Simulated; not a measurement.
Isolated molecules relaxed with PBE0-D4/def2-TZVP; ΔE leaves out vibrations. CCSD(T)/CBS adds triple-zeta CCSD(T) − MP2 to the extrapolated MP2 energy (def2 sets, frozen cores). This one scheme is used for every species. DFT in def2-TZVPP. B3LYP here is the variant with VWN-RPA as its local correlation; programs differ in this. Each species was taken in one conformer, which may not be the lowest.

Reaction (substitution at a C–S bond): `[SiH3]SC1=CN1` + NH₃ → `NC1=CN1` + `[SiH3]S`

Question: Is it downhill or uphill in electronic energy at CCSD(T)/CBS, and by how much? (An estimate is asked.)

Answer: Computed: Uphill: ΔE = +0.10 eV.

Question: What do these levels give: r2SCAN-D4, ωB97M-V, PBE, B3LYP, HF/def2-TZVPP, HF/def2-QZVPP? (Estimate.)

Answer: The calculation gave: r2SCAN-D4 -0.04, ωB97M-V -0.02, PBE -0.07, B3LYP -0.11, HF/def2-TZVPP -0.17, HF/def2-QZVPP -0.17 eV.

Largest T1 diagnostic among the species: 0.015.

The D4 term adds +0.09 eV with B3LYP and +0.05 eV with PBE0; it sums over pairs of atoms, weighted by their polarisabilities, and B3LYP, whose exchange is more repulsive, gets the larger term. In def2-TZVPP, CCSD(T) changes the Hartree–Fock value by +0.25 eV (the triples alone add +0.04 eV) and MP2 changes it by +0.32 eV.

Wall times of runs on species here (4 to 10 atoms): PBE0-D4/def2-TZVPP single point (4 runs), 0.46 to 3.2 s each; CCSD(T)/def2-TZVPP single point (4 runs), 1.6 to 87 s each. They ran on 2 to 4 threads of various AMD EPYC and Arm Neoverse processors (where recorded). Some hosts were shared, so the times are rough. The program was a development build.
